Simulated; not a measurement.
No, 102 electrons, occupied as [Xe] 4f14 5d10 5f14 6s1.75 6p6 7s2 7p0.25 (fractional occupations, a model configuration).

Method: Dirac Kohn-Sham, PBE, spin-unpolarised, spherical densities, point nucleus; open shells fill j = l - 1/2 first; computed with a radial shooting solver on a logarithmic mesh with Libxc functionals.

Energy parts (Ry):
| part | energy |
|---|---|
| total | -73622.9748 |
| kinetic | 97071.0033 |
| electron-nucleus | -196554.5611 |
| Hartree | 27028.8454 |
| exchange-correlation | -1168.2623 |

Orbitals (lengths in bohr, moments of r in powers of bohr; r(max) is where P^2 peaks):
| orbital | occ. | eigenvalue (Ry) | r(max) |
|---|---|---|---|
| 1s1/2 | 2 | -11024.87 | 0.006594 |
| 2s1/2 | 2 | -2144.527 | 0.04101 |
| 2p1/2 | 2 | -2072.784 | 0.02829 |
| 2p3/2 | 4 | -1595.050 | 0.03864 |
| 3s1/2 | 2 | -558.1591 | 0.1167 |
| 3p1/2 | 2 | -525.8996 | 0.1073 |
| 3p3/2 | 4 | -412.8512 | 0.1276 |
| 3d3/2 | 4 | -364.6369 | 0.09730 |
| 3d5/2 | 6 | -343.3251 | 0.1025 |
| 4s1/2 | 2 | -150.1996 | 0.2587 |
| 4p1/2 | 2 | -135.3051 | 0.2539 |
| 4p3/2 | 4 | -104.3433 | 0.2920 |
| 4d3/2 | 4 | -81.59332 | 0.2784 |
| 4d5/2 | 6 | -76.17840 | 0.2888 |
| 4f5/2 | 6 | -46.19890 | 0.2401 |
| 4f7/2 | 8 | -44.67702 | 0.2445 |
| 5s1/2 | 2 | -34.74571 | 0.5241 |
| 5p1/2 | 2 | -28.55871 | 0.5342 |
| 5p3/2 | 4 | -20.41086 | 0.6095 |
| 5d3/2 | 4 | -11.55394 | 0.6424 |
| 5d5/2 | 6 | -10.36238 | 0.6656 |
| 5f5/2 | 6 | -0.63003 | 0.7775 |
| 5f7/2 | 8 | -0.45748 | 0.7947 |
| 6s1/2 | 1.75 | -4.79355 | 1.097 |
| 6p1/2 | 2 | -2.95111 | 1.187 |
| 6p3/2 | 4 | -1.72403 | 1.415 |
| 7s1/2 | 2 | -0.34207 | 3.044 |
| 7p1/2 | 0.25 | -0.11560 | 4.063 |
| 7p3/2 | 0 | -0.06501 | 5.115 |

The highest occupied level is 7p1/2 at -1.573 eV. Summed over all electrons, <r^2> = 89.55 bohr^2, which gives a Langevin (diamagnetic) susceptibility term of -70.9 x 10^-6 cm^3/mol.

The run behind this needed 0.34 s of wall time on one thread (processor not recorded).
